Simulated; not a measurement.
The numbers below are computed, except where a source is named.
Pm, configuration [Xe] 4f5 6s2.

Level of theory: Dirac Kohn-Sham, Wu-Cohen GGA, spin-unpolarised, spherical densities, finite nucleus; open shells fill j = l - 1/2 first; Fermi nuclear charge, rms radius 4.962 fm (a radial shooting solver on a logarithmic mesh with Libxc functionals).

Energy parts (eV):
part                      energy
total                 -272812.35
kinetic                294961.17
electron-nucleus      -667523.49
Hartree                105974.92
exchange-correlation    -6224.96

Orbitals (lengths in bohr, moments of r in powers of bohr; r(max) is where P^2 peaks):
orbital  occ.  eigenvalue (eV)   r(max)
1s1/2       2        -44969.30  0.01479
2s1/2       2        -7307.830  0.08397
2p1/2       2        -6921.845  0.06370
2p3/2       4        -6361.554  0.06924
3s1/2       2        -1593.078   0.2389
3p1/2       2        -1427.320   0.2258
3p3/2       4        -1314.686   0.2376
3d3/2       4        -1026.005   0.1898
3d5/2       6        -1001.593   0.1932
4s1/2       2        -316.3872   0.5524
4p1/2       2        -253.3139   0.5589
4p3/2       4        -228.6994   0.5843
4d3/2       4        -124.8720   0.5980
4d5/2       6        -120.5001   0.6063
5s1/2       2         -41.7477    1.290
5p1/2       2         -24.9118    1.414
5p3/2       4         -21.6352    1.490
6s1/2       2          -3.5570    3.738
4f5/2       5          -2.2694   0.6345
4f7/2       0          -1.8030   0.6397

The highest occupied level is 4f5/2 at -2.269 eV. Summed over all electrons, <r^2> = 85.62 bohr^2, which gives a Langevin (diamagnetic) susceptibility term of -67.8 x 10^-6 cm^3/mol. The electron density at the nucleus is 4.924e+05 e/bohr^3.

Timing: the run behind this took 0.14 s of wall time on one thread (processor not recorded).
